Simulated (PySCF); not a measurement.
1-(chloromethyl)-1-fluorocyclopropane (C4H6ClF), SMILES FC1(CCl)CC1. Atoms are numbered in the order given.

```xyz
12

F     -0.6134     0.7638     1.3929
C     -0.6547    -0.0961     0.3188
C      0.6553    -0.7919     0.0988
Cl     1.9303     0.3234    -0.5353
C     -1.9554    -0.8254     0.0977
C     -1.5344     0.3088    -0.8243
H      1.0310    -1.2080     1.0536
H      0.5412    -1.6125    -0.6338
H     -1.9322    -1.8615    -0.2751
H     -2.7480    -0.6126     0.8311
H     -1.1975     0.0790    -1.8471
H     -2.0544     1.2715    -0.7099
```
Charge 0, spin multiplicity 1.

Geometry: PBE-D3(BJ)/def2-SVP. The values are those of a single conformer.

Method: ωB97X/def2-TZVP (PySCF).

ESP charges are fitted to the potential on shells at 1.4 to 2.0 van der Waals radii. Atomic charges (e):

```tsv
atom	ESP fit	Löwdin	meta-Löwdin	IAO
F1	-0.20	0.14	-0.31	?
C2	0.40	-0.40	0.31	0.31
C3	-0.59	-0.44	-0.16	-0.23
Cl4	-0.09	0.26	-0.14	-0.12
C5	-0.41	-0.20	-0.25	-0.30
C6	-0.33	-0.20	-0.24	-0.30
H7	0.26	0.14	0.14	?
H8	0.26	0.14	0.13	?
H9	0.17	0.13	0.12	?
H10	0.18	0.14	0.13	?
H11	0.17	0.14	0.13	?
H12	0.17	0.14	0.14	?
```

**Question.** What belongs in the gaps? (An estimate is asked for; the answer gives what the named calculation found.)

**Answer.** 
- F1, IAO: -0.32
- H7, IAO: 0.17
- H8, IAO: 0.16
- H9, IAO: 0.15
- H10, IAO: 0.16
- H11, IAO: 0.15
- H12, IAO: 0.17

Computed Mayer and Wiberg (Löwdin basis) orders of the bonds:
```tsv
bond	Mayer	Wiberg
F1–C2	1.06	1.61
C2–C3	0.98	1.23
C3–Cl4	1.09	1.57
C2–C5	0.93	1.19
C2–C6	0.93	1.21
C5–C6	0.94	1.26
C3–H7	0.96	0.88
C3–H8	0.96	0.87
C5–H9	0.95	0.87
C5–H10	0.97	0.86
C6–H11	0.96	0.87
C6–H12	0.97	0.86
```
